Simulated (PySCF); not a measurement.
Method: B3LYP-D3(BJ)/def2-TZVP // BP86-D3(BJ)/def2-SVP run with PySCF. All species are isolated molecules in the gas phase. One relaxed conformer stands for a flexible species; it need not be the lowest. B3LYP has the VWN-RPA correlation part, as in Gaussian. 

Reference species: [Zn(OCH3)(CH3)] (neutral, multiplicity 1).

```yaml
coordination_number: 2
charge on the central atom (meta-Löwdin): 1.14 e
mean_distance_from_the_central_atom_to_its_bonded_neighbours: 1.858 Å
charge on the central atom (Mulliken): 0.47 e
```

After one change: the coordination number is nearly the same; the charge on the central atom (meta-Löwdin) goes up by 0.06 e; the mean distance from the central atom to its bonded neighbours falls by 0.056 Å; the charge on the central atom (Mulliken) decreases by 0.08 e.

### Question
Which change was made? The new species is one of these.
A. [Zn(OCH3)(Cl)]
B. [Zn(OCH3)(N(CH3)2)]
C. [Zn(OCH3)(OH)]
D. [Zn(OCH3)(F)]

### Answer
B, [Zn(OCH3)(N(CH3)2)]
